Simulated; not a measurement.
Ligand exchange: CH2BrCl + C2H4FIn → CH2BrF + C2H4ClIn

Species: CH2BrCl (bromochloromethane) `ClCBr`, singlet; C2H4FIn `C=[CH][InH][F]`, singlet; CH2BrF (bromofluoromethane) `FCBr`, singlet; C2H4ClIn `C=[CH][InH][Cl]`, singlet. The partners trade Cl for F: C–Cl and In–F bonds give way to C–F and In–Cl.

Shapes, held fixed at every level: PBE0-D4/def2-TZVP. Flexible molecules stand in one conformer, not always the lowest. Programs: an electronic-structure code. Electronic energies: no zero-point or thermal term.

| level | kind | ΔE (kJ/mol) | less CCSD(T)/def2-TZVPP |
| --- | --- | --- | --- |
| PBE-D4/def2-TZVPP | GGA | -40.3 | +5.0 |
| r2SCAN-D4/def2-TZVPP | meta-GGA | -46.2 | -0.9 |
| BHLYP-D4/def2-TZVPP | global hybrid | -54.2 | -8.9 |
| PBE0-D4/def2-TZVPP | global hybrid | -48.6 | -3.3 |
| B2PLYP/def2-TZVPP | double hybrid | -42.8 | +2.5 |
| MP2/def2-TZVPP | perturbation theory | -40.2 | +5.1 |
| CCSD(T)/def2-SVP | coupled cluster or CI | -56.6 | -11.3 |
| CCSD(T)/def2-TZVPP | coupled cluster or CI | -45.3 | 0.0 |

The highest level, CCSD(T)/def2-TZVPP, gives ΔE = -45.3 kJ/mol; the levels span -56.6 to -40.2. The column of differences is taken from that level and isn't an error. No measured value is set beside it here. For atoms past krypton def2 sets carry core potentials with scalar relativity. Relativity is left out for Br. Outer-core shells of Br, In are correlated, in sets that cover them unevenly.

Cost: 31 timed runs behind this (inputs of 5 to 8 atoms) needed 0.6 s to 4.8 min of wall time each (median 4.9 s), on 2 to 4 threads of Arm Neoverse V2 (where recorded), plus one NVIDIA H100 GPU for 2 of the runs. Some hosts and some GPUs were shared with other jobs. The program was a development build.
